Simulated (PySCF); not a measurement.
# Mo(H2O)(CO)5: computed shieldings and shifts

Mo(H2O)(CO)5, C5H2MoO6, point group Cs.

Bonds: Mo1-O2 2.335 Å, Mo1-C5 1.959 Å, Mo1-C7 2.053 Å, Mo1-C9 2.039 Å, Mo1-C11 2.043 Å, Mo1-C13 2.044 Å, C5-O6 1.152 Å, C7-O8 1.143 Å, C9-O10 1.146 Å, C11-O12 1.145 Å, C13-O14 1.145 Å. O2 carries H3, H4.

GIAO calculations in PySCF 2.14 on the PBE0-D3(BJ)/def2-SVP structure: isolated species, scalar relativity only through the core potential, equivalent atoms averaged; basis pcSseg-1 (def2-TZVP on Mo).

**Question.** Give the isotropic shieldings (ppm) with PBE0, wB97X-D.

**Answer.** 
```csv
atoms,environment,PBE0,wB97X-D
O6,oxygen bonded to C,-99.1,-100.5
O8/O10/O12/O14,oxygen bonded to C,-83.7,-86.5
O2,"oxygen bonded to Mo, 2 H",387.4,392.3
C5,"carbon bonded to Mo, O",-43.6,-46.2
C7/C9/C11/C13,"carbon bonded to Mo, O",-29.8,-32.3
H3/H4,hydrogen on an oxygen bonded to Mo,30.63,30.79
HOMO–LUMO gap (eV),–,4.11,7.34
```

**Question.** And the chemical shifts, against references computed in the same way?

**Answer.** 
```
         atoms  nucleus, reference   PBE0  wB97X-D
            O6       $^{17}$O, H2O  433.6    433.7
O8/O10/O12/O14       $^{17}$O, H2O  418.3    419.7
            O2       $^{17}$O, H2O  -52.9    -59.1
            C5       $^{13}$C, TMS  228.0    230.8
 C7/C9/C11/C13       $^{13}$C, TMS  214.2    216.8
         H3/H4        $^{1}$H, TMS   0.63     0.59
```

**Question.** Which part of the shielding of O6 depends on the functional?

**Answer.** Diamagnetic: PBE0 402, wB97X-D 402 ppm; paramagnetic: PBE0 -501, wB97X-D -503 ppm.

Mo is described by an effective core potential, so it has no shielding of its own here; spin–orbit effects on the atoms bonded to it, which can be large, are absent, and the values of these neighbours are rough. Unscaled 17O shifts of doubly bonded oxygen tend to come out too high, by tens of ppm or more. Experimental scales use liquid or dissolved standards, which lie at an offset from isolated H2O (liquid H2O: subtract about 36 ppm).

Wall times with 14 atoms in the input: wB97X-D/pcSseg-1 Mo:def2-TZVP NMR shielding, 2.6 min; PBE0/pcSseg-1 Mo:def2-TZVP NMR shielding, 2.7 min. They ran on one thread of AMD EPYC. The times give a sense of scale, and aren't a controlled comparison. The hosts were shared with other jobs.
